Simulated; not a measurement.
All-electron atom: neutral seaborgium in [Rn] 5f14 6d6 (not the ground configuration). Calculated with a radial shooting solver on a logarithmic mesh with Libxc functionals: scalar-relativistic Kohn-Sham, r2SCAN, spin-polarised, spherical densities, finite nucleus; open shells are filled with parallel spins first (spin-orbit coupling, left out, can overturn this in heavy ions); meta-GGA in the generalised Kohn-Sham scheme; Fermi nuclear charge, rms radius 5.97 fm (estimated from 0.836 A^(1/3) + 0.57 fm).

Local quantities along the radius. ELF = 1/(1 + alpha^2) is the electron localisation function; alpha = (tau - tau_W)/tau_unif compares the Pauli kinetic energy density with that of the uniform gas (summed over spins). tau is taken from the large components.

```
   r/bohr * ELF (the largest magnitude, 1, reaches the edge; | marks zero)
0.0008972 |                                                      *
 0.001053 |                                                      *
 0.001236 |                                                      *
  0.00145 |                                                      *
 0.001702 |                                                      *
 0.001997 |                                                      *
 0.002343 |                                                      *
  0.00275 |                                                      *
 0.003227 |                                                      *
 0.003787 |                                                      *
 0.004444 |                                                     *
 0.005215 |                                                     *
 0.006071 |                                                   *
 0.007124 |                                                 *
 0.008361 |                                           *
 0.009811 |                                  *
  0.01151 |                         *
  0.01351 |                   *
  0.01586 |                  *
  0.01861 |                     *
  0.02184 |                            *
  0.02562 |                                    *
  0.03007 |                                        *
  0.03529 |                                        *
  0.04141 |                                   *
   0.0486 |                          *
  0.05703 |                   *
  0.06692 |                    *
  0.07853 |                            *
  0.09216 |                                    *
   0.1082 |                                     *
   0.1269 |                              *
   0.1489 |                   *
   0.1748 |                  *
   0.2051 |                             *
   0.2407 |                                     *
   0.2825 |                                     *
   0.3315 |                          *
    0.389 |               *
   0.4565 |                    *
   0.5357 |                                *
   0.6286 |                                  *
   0.7377 |                              *
   0.8657 |                         *
    1.008 |                        *
    1.183 |                          *
    1.388 |                            *
    1.629 |                           *
    1.911 |                       *
    2.243 |                  *
    2.632 |              *
    3.089 |           *
    3.625 |       *
    4.254 |    *
    4.992 | *
    5.858 |*
    6.874 *
    8.067 *
    9.467 *
    11.11 *
```

On this mesh the ELF has minima near r = 0.016, 0.057, 0.17, 0.39, 1.0 bohr, which separate the shells, and maxima near 0.035 (0.74), 0.11 (0.69), 0.24 (0.69), 0.63 (0.65), 1.4 (0.53).

Self-consistent cycle (total energy in hartree, residual of the potential): 1: -40450.63930, 2e+01; 2: -40458.13901, 8e+00; 3: -40459.18357, 2e+00; 4: -40459.15377, 2e-01; 5: -40459.26023, 1e-01; 6: -40459.27440, 2e-02; 7: -40459.27813, 1e-02; 8: -40459.27808, 3e-03; 9: -40459.27809, 4e-04; 10: -40459.27809, 8e-06.

Time and hardware: the run behind this took 0.31 s (wall time) on one thread of AMD EPYC 7R43. The host was shared with other jobs, which can slow a run.
